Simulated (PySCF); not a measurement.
## Spinor energies of At⁵⁸⁺ (astatine, charge +58)

Start: [Ar] 3d9; 3d3/2 filled at m_j = -3/2, -1/2, +1/2, +3/2; 3d5/2 filled at m_j = -3/2, -1/2, +1/2, +3/2, +5/2. Calculated with PySCF 2.14 in an even-tempered Gaussian basis (15 s from 18 bohr⁻², ratio 2.8; 13 p from 23 bohr⁻², ratio 2.8; 8 d from 23 bohr⁻², ratio 2.8; 3 f from 82 bohr⁻², ratio 3): generalised Hartree-Fock with the X2C-1e Hamiltonian and a Gaussian nucleus; one run each with spin-orbit coupling (SO) switched off, then screened by Boettger's factors.

```csv
spinor shell,electrons,"ε, spin-free (eV)","ε, screened SO (eV)",weight of nominal j (screened SO),"rms radius, screened SO (bohr)"
1s1/2,2,-99897.4,-99850.4,1.000,0.0172
2s1/2,2,-21136.3,-21121.4,1.000,0.0693
2p1/2,2,-18538.6,-20445.6,1.000,0.0584
3s1/2,2,-7648.4,-7644.1,1.000,0.173
3p1/2,2,-6889.6,-7353.6,1.000,0.165
3p3/2,4,-6889.6,-6710.7,1.000,0.181
3d3/2,4,-6191.3,-6271.9,0.999,0.156
3d5/2,5,-6191.3,-6135.4,0.999,0.160
```

(1) Where does 2p3/2 lie, and what is the 2p spin-orbit splitting (screened SO)?

```json
{"quantity": "E (hartree)", "spin-free": "-19964.25031", "screened SO": "-20012.71662"}
{"quantity": "M_J", "spin-free": "5/2", "screened SO": "5/2"}
{"quantity": "⟨J²⟩", "spin-free": "8.750", "screened SO": "8.750"}
{"quantity": "⟨L²⟩", "spin-free": "6.000", "screened SO": "6.115"}
{"quantity": "⟨S²⟩", "spin-free": "0.750", "screened SO": "0.865"}
```

Each row is a mean over spinors that exchange with the open shell spreads, by up to 31.649 eV (3p3/2).

Breit and QED terms are absent; they matter most for the inner s and p1/2 levels.

Densities and radii are taken from the X2C orbitals without a picture-change correction, which distorts them close to the nucleus.

Without spin-orbit coupling the j labels of p, d and f shells carry no meaning; the spin-free column gives the mean over the occupied spinors of each nl shell.

Results:

(1) At -17820.4 eV, 2625.2 eV above 2p1/2.

Cost: of two timed runs behind this, the shorter took 4.6 s of wall time and the longer 5.4 s, on one thread of Arm Neoverse V1. The hosts were shared with other jobs. Work shared with other runs, such as the integrals, isn't counted.
